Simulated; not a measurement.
All-electron atom: Zr in [Kr] 4d2 5s2.

Calculated with a radial shooting solver on a logarithmic mesh with Libxc functionals: Dirac Kohn-Sham, revPBE, spin-unpolarised, spherical densities, point nucleus; open shells fill j = l - 1/2 first.

Energy parts (hartree):
total: -3599.15220
kinetic: 3719.50511
electron-nucleus: -8685.75833
Hartree: 1481.37848
exchange-correlation: -114.27745

Orbitals (lengths in bohr, moments of r in powers of bohr; r(max) is where P^2 peaks; r(90%) holds 90 % of the orbital's charge):
1s1/2: occ. 2; eigenvalue (hartree) -654.8025; r(max) 0.02413; <r> 0.03706; r(90%) 0.0664; <r^4> 8.869e-06
2s1/2: occ. 2; eigenvalue (hartree) -90.71031; r(max) 0.1371; <r> 0.1623; r(90%) 0.251; <r^4> 0.001671
2p1/2: occ. 2; eigenvalue (hartree) -83.02352; r(max) 0.1070; <r> 0.1387; r(90%) 0.227; <r^4> 0.001121
2p3/2: occ. 4; eigenvalue (hartree) -79.86865; r(max) 0.1106; <r> 0.1430; r(90%) 0.233; <r^4> 0.001242
3s1/2: occ. 2; eigenvalue (hartree) -14.86696; r(max) 0.4083; <r> 0.4582; r(90%) 0.678; <r^4> 0.09041
3p1/2: occ. 2; eigenvalue (hartree) -12.00653; r(max) 0.3963; <r> 0.4549; r(90%) 0.690; <r^4> 0.09603
3p3/2: occ. 4; eigenvalue (hartree) -11.50431; r(max) 0.4054; <r> 0.4653; r(90%) 0.705; <r^4> 0.1048
3d3/2: occ. 4; eigenvalue (hartree) -6.46669; r(max) 0.3460; <r> 0.4504; r(90%) 0.725; <r^4> 0.1196
3d5/2: occ. 6; eigenvalue (hartree) -6.37494; r(max) 0.3487; <r> 0.4539; r(90%) 0.730; <r^4> 0.1231
4s1/2: occ. 2; eigenvalue (hartree) -1.99929; r(max) 1.079; <r> 1.214; r(90%) 1.77; <r^4> 4.259
4p1/2: occ. 2; eigenvalue (hartree) -1.23430; r(max) 1.164; <r> 1.348; r(90%) 2.00; <r^4> 7.021
4p3/2: occ. 4; eigenvalue (hartree) -1.16937; r(max) 1.189; <r> 1.379; r(90%) 2.05; <r^4> 7.708
4d3/2: occ. 2; eigenvalue (hartree) -0.13257; r(max) 1.585; <r> 2.285; r(90%) 3.80; <r^4> 99.57
4d5/2: occ. 0; eigenvalue (hartree) -0.12785; r(max) 1.599; <r> 2.314; r(90%) 3.86; <r^4> 105.5
5s1/2: occ. 2; eigenvalue (hartree) -0.16097; r(max) 3.173; <r> 3.742; r(90%) 5.56; <r^4> 415.3

The highest occupied level is 4d3/2 at -3.607 eV. The density falls to 0.001 e/bohr^3 at r = 5.08 bohr. Summed over all electrons, <r^2> = 66.04 bohr^2, which gives a Langevin (diamagnetic) susceptibility term of -52.3 x 10^-6 cm^3/mol. For comparison, the ionisation energy in NIST's Atomic Spectra Database is 6.634 eV (measured). In exact Kohn-Sham theory the highest level is minus the ionisation energy, but local and semilocal functionals leave it too shallow, through self-interaction and a potential that decays too fast; potentials with the right tail come closer.

Beside tabulated values, note that spin-unpolarised runs miss the spin-polarisation part of the exchange energy of open shells.

The calculation behind this needed 0.14 s (wall time) on one thread (processor not recorded).
